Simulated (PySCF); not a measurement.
**C8H8CrO3Si: core ionisation energies**

Compound: CrCp(SiH3)(CO)3, C8H8CrO3Si (singlet state).
Cartesian coordinates in Å at the PBE0-D3(BJ)/def2-SVP level; atoms count from 1:
```
atom  x, y, z in Å
Cr1   -0.393    0.002   -0.286
C2    -1.306   -0.703    1.537
C3    -1.272    0.724    1.546
C4     0.087    1.129    1.505
C5     0.895   -0.042    1.472
C6     0.032   -1.172    1.493
H7    -2.200   -1.324    1.564
H8    -2.135    1.387    1.580
H9     0.450    2.156    1.499
H10    1.984   -0.068    1.486
H11    0.347   -2.214    1.475
Si12   1.836    0.026   -1.289
H13    2.624   -1.186   -0.882
H14    2.618    1.213   -0.807
H15    1.856    0.071   -2.785
C16   -0.189    1.508   -1.289
O17   -0.103    2.492   -1.881
C18   -2.030   -0.008   -1.090
O19   -3.070   -0.015   -1.576
C20   -0.161   -1.491   -1.303
O21   -0.057   -2.469   -1.901
```

Computed, not measured: PySCF, delta-SCF UKS SCAN, pcX-2 on the ionised atom (unc-x2c-TZVPall on a metal), pcseg-1 elsewhere, spin-free X2C. These are vertical core ionisation energies against the vacuum level, from separate self-consistent calculations with and without the core hole.

Q: Give the core binding energies atom by atom.

A: 
| atom(s) | bonded to | level | binding energy (eV) | 2p1/2 (eV) | above the level's lowest (eV) | count |
| --- | --- | --- | --- | --- | --- | --- |
| Si12 | 3 H and Cr | Si 1s | 1845.96 | – | 0.00 | 1 |
| Cr1 | 8 C and Si | Cr 2p3/2 | 581.09 | 589.70 | 0.00 | 1 |
| O19 | C | O 1s | 538.91 | – | +0.21 | 1 |
| O17/O21 | C | O 1s | 538.70 | – | 0.00 | 2 |
| C2/C3 | 2 C, H and Cr | C 1s | 291.06 | – | 0.00 | 2 |
| Si12 | 3 H and Cr | Si 2p3/2 | 106.13 | 106.75 | 0.00 | 1 |

The 2 O 1s values lie within 0.21 eV of each other; Gaussian lines of 0.5 eV full width would blend them into one maximum.

Q: What is the longest wavelength that can ionise O 1s of O17/O21 vertically?

A: λ = hc/E = 12398.42 eV Å / 538.70 eV = 23.015 Å.

Topologically equivalent atoms share the value of their first member; where this conformer doesn't relate them by symmetry, their own values could differ. The list is incomplete; no value stands for C 1s of C4, C5, C6, C16, C18, C20 (hole states with ⟨S²⟩ of 1 or more are left out). Spin–orbit and ligand-field terms were added within each 2p shell after the spin-free SCF. 2p1/2 minus 2p3/2 (ligand field included): Cr 8.61 eV, Si 0.62 eV. Satellites of the metal's 2p lines aren't described. Isolated species at its PBE0-D3(BJ)/def2-SVP geometry, gas phase. Metal 2p energies of this one-determinant scheme are less reliable than its 1s energies.

The PySCF run behind this (21 atoms in its input) took 2.9 min (wall time) on 2 threads of Intel Xeon Platinum 8124M, with a peak memory of 1.7 GiB. The host was shared with other jobs.
